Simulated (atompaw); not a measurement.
# u(r) = r·R(r): atom against pseudo-atom (Bk)

Columns: radius, all-electron u(r) and pseudo u(r) of the 6p shell (level -26.70 eV) of berkelium in the configuration [Xe] 4f14 5d10 5f8 6s2 6p6 6d1 7s2 7p0; LDA (PW92), scalar-relativistic, PAW (atompaw) scheme, atompaw 4.2.0.5.

```csv
r (bohr),all-electron,pseudo
0.115,-0.2180,0.0016
0.231,0.3211,0.0065
0.346,0.0561,0.0145
0.462,-0.3790,0.0260
0.577,-0.4796,0.0408
0.692,-0.2926,0.0590
0.808,0.0195,0.0809
0.923,0.3294,0.1060
1.038,0.5813,0.1344
1.154,0.7597,0.1662
1.269,0.8658,0.2002
1.385,0.9143,0.2366
1.500,0.9187,0.2738
1.615,0.8923,0.3108
1.731,0.8452,0.3466
1.846,0.7864,0.3786
1.962,0.7209,0.4054
2.077,0.6540,0.4242
2.192,0.5882,0.4334
2.308,0.5248,0.4312
2.423,0.4660,0.4169
2.538,0.4118,0.3913
2.654,0.3620,0.3564
2.769,0.3175,0.3169
2.885,0.2775,0.2774
3.000,0.2421,0.2421
```

Q: How many radial nodes do the two functions have?

A: The all-electron 6p function has n − l − 1 = 4 (the table is too coarse to show those close to the nucleus); the pseudo-wave has 0, since the states of the same l below it are removed with the core.

Q: Is the pseudo-wave norm-conserving?

A: No, it belongs to a PAW set: the norm inside the radius is not constrained, and the difference is carried by the augmentation charge.

The atompaw run behind this took 27 s on one thread (processor not recorded).
